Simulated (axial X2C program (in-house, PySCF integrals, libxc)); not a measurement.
## NhH: from the spin-free to the two-component result

Calculated with an in-house all-electron X2C program for linear molecules (integrals from PySCF). Spin-free means the one-electron spin-free X2C Hamiltonian; two-component (2c) means X2C with spin–orbit coupling and atomic mean-field two-electron Coulomb and Gaunt terms, so the difference of the two also holds small scalar two-electron terms. Basis: Nh dyall-cv3z [14s16p11d8f1g], H dyall-v3z [6s2p1d] (cores contracted in-house); Gaussian nuclei, density fitting, unrestricted open shells. Masses: Nh 286 u (mass number), H 1.008 u.

Spin-free state: M_S = 0, Λ = 0 (closed shell); fragments Nh + H.

| level | Re (Å) | ωe (cm⁻¹) | De (eV) | μ (D) |
| --- | --- | --- | --- | --- |
| PBE0 | 1.999 | 1277.9 | 2.365 | -2.56 |
| HF | 2.012 | 1251.0 | 1.438 | -2.94 |
| MP2 | 1.976 | 1324.4 | 2.235 | n/a |
| CCSD | 2.003 | 1262.0 | 2.413 | n/a |
| CCSD(T) | 2.002 | 1260.4 | 2.442 | n/a |
| PBE | 2.023 | 1230.1 | 2.430 | -2.55 |

Correlated methods: 14 electrons correlated (number of frozen shells: Nh 6 s, 5 p, 3 d, 2 f; H none), 182 virtual spin orbitals or spinors in MP2, 110 natural virtuals in coupled cluster.

Dipoles are positive if H is the positive end.

Two-component determinant lowest at the distance of the search:

Ω = 0 (closed shell); fragments Nh + H.

```tsv
level	Re (Å)	ωe (cm⁻¹)	De (eV)	μ (D)
PBE0	1.763	1508.5	1.483	0.01
HF	1.709	1685.2	0.459	0.43
MP2	1.759	1501.7	1.289	n/a
CCSD	1.771	1441.7	1.412	n/a
CCSD(T)	1.782	1394.6	1.466	n/a
PBE	1.810	1374.9	1.601	-0.26
```

(1) From the two tables, how do the constants change at the CCSD(T) level (2c against spin-free)?

The state is one determinant whose occupation by symmetry is held fixed; it was picked as the lowest of a PBE0 search that is not exhaustive. The closed shell is kept restricted, so the energy runs too high when the bond is stretched far. De is counted from the lowest determinant-based energies of the atoms at the same level, without counterpoise correction. CCSD and (T) use frozen natural virtuals with an MP2 correction for the truncation; (T) itself is uncorrected, so its De runs slightly low. The functionals have no current-density term, which raises determinants with orbital currents, atoms included.

Answers

(1) At the CCSD(T) level Re falls by 0.220 Å and ωe increases by 134.2 cm⁻¹; De changes by -0.976 eV.

Timing: 10 timed runs behind this (inputs of 2 atoms) took 2.3 s to 2 min of wall time each (median 4.4 s), on one thread of Intel Xeon at 2.3 GHz. The hosts were shared with other jobs, which can slow a run.
